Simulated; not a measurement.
A set of 12 reactions (substitution), with CCSD(T)/CBS values in kJ/mol:

```
                                                                                  reaction     ΔE
`C[NH][Al]([CH3])[Cl]` + `O[SiH2]N[SiH2]Cl` → `CO[SiH2]N[SiH2]Cl` + `[CH3][Al]([NH2])[Cl]`   10.3
                                         `N=C([SiH3])CI` + `O=CO` → `O=COCI` + `N=C[SiH3]`   71.9
                      `CC(C)[NH][AlH][Cl]` + `OB(S)Cl` → `CC(C)OB(S)Cl` + `[NH2][AlH][Cl]`   -2.1
                                              `FC([SiH3])Cl` + HBr → `[SiH3]C(Cl)Br` + H–F  -38.4
                                                          `COCC#N` + H–F → `N#CCF` + CH₃OH   32.7
                        `C[O][In]([NH2])[NH2]` + `BNC` → `BN(C)C` + `[NH2][In]([NH2])[OH]`  -42.2
                                                          `FCC(F)I` + HI → `FC(I)CI` + H–F  -53.1
                                                  `C=C(O)OCF` + CH₃SH → `C=C(O)SC` + `OCF`  -23.0
                                                     `O=CCC=O` + `OCO` → `O=CCOCO` + `C=O`   66.3
                                                      `O=CCC=O` + CH₃SH → `CSC=O` + `CC=O`  -45.1
                                `CCCC` + `[OH][Al]([OH])[F]` → `C[O][Al]([OH])[F]` + `CCC`   62.8
                                         `CC(F)[SiH2]N` + `C#CO` → `C#COC(C)F` + `N[SiH3]`   24.1
```

Gas-phase electronic energies from the program, PBE0-D4/def2-TZVP geometries. CCSD(T)/CBS adds triple-zeta CCSD(T) − MP2 to the extrapolated MP2 energy (def2 sets, frozen cores). This one scheme is used for every species. Functionals use def2-TZVPP. B3LYP here is the variant with VWN-RPA as its local correlation; programs differ in this. Elements past krypton have def2 core potentials. For Br, I, In outer-core shells are correlated without core-valence functions, which leaves a few kJ/mol of doubt a bond. Scalar relativity is left out up to krypton. Each species was taken in one conformer, which may not be the lowest.

Give the mean, mean absolute and largest difference (level minus CCSD(T)/CBS, kJ/mol) for: PBE-D4, PBE0-D4, B3LYP-D4, ωB97M-V, PBE, r2SCAN, MP2/def2-TZVPP, SCS-MP2/def2-TZVPP, CCSD(T)/def2-TZVPP, MP2/def2-QZVPP, SCS-MP2/def2-QZVPP, HF/CBS(def2), MP2/CBS(def2), CCSD/CBS(def2). (An estimate is asked.)

The calculation gave: 
| level | mean | mean absolute | largest |
| --- | --- | --- | --- |
| PBE-D4 | 0.6 | 5.9 | -15.1 |
| PBE0-D4 | 1.9 | 4.8 | 13.1 |
| B3LYP-D4 | -0.2 | 7.5 | 16.6 |
| ωB97M-V | 2.2 | 5.8 | 20.3 |
| PBE | 1.4 | 8.2 | 19.6 |
| r2SCAN | 1.3 | 8.0 | 20.2 |
| MP2/def2-TZVPP | -0.7 | 4.3 | -9.0 |
| SCS-MP2/def2-TZVPP | -0.4 | 2.2 | -7.2 |
| CCSD(T)/def2-TZVPP | 0.8 | 3.5 | 10.0 |
| MP2/def2-QZVPP | -1.2 | 5.6 | -13.0 |
| SCS-MP2/def2-QZVPP | -0.8 | 1.2 | -3.7 |
| HF/CBS(def2) | 3.5 | 17.5 | 39.5 |
| MP2/CBS(def2) | -1.6 | 6.9 | -17.1 |
| CCSD/CBS(def2) | 1.2 | 2.1 | 5.3 |

The largest T1 diagnostic in the set is 0.016, for `O=CO` (customary mark 0.02).

CCSD(T)/CBS is a level of theory with its own doubt, and the functionals carry their triple-zeta basis error, so these figures describe this set and don't rank the functionals.

Wall-clock times of runs on species here (2 to 15 atoms): PBE-D4/def2-TZVPP single point (44 runs), 0.2 to 23 s each on 2 to 4 threads, plus one NVIDIA H100 GPU for 3 of the runs; B3LYP-D4/def2-TZVPP single point (44 runs), 0.25 to 17 s each on 2 to 4 threads, plus one NVIDIA H100 GPU for 3 of the runs; wB97M-V/def2-TZVPP single point (44 runs), 0.55 to 34 s each on 2 to 4 threads, plus one NVIDIA H100 GPU for 3 of the runs; MP2/def2-QZVPP single point (31 runs), 3.5 to 57 s each on 2 to 4 threads, plus one NVIDIA H100 GPU for 4 of the runs; PBE0-D4/def2-TZVP relaxation (44 runs), 0.76 s to 2.1 min each on 2 to 4 threads, plus one NVIDIA H100 GPU for 3 of the runs; PBE0-D4/def2-TZVP vibrational analysis (32 runs), 1.2 s to 7.2 min each on 2 to 4 threads. They ran on various AMD EPYC, Arm Neoverse and Intel Xeon processors (where recorded). Some hosts and some GPUs were shared, and the program was a development build.
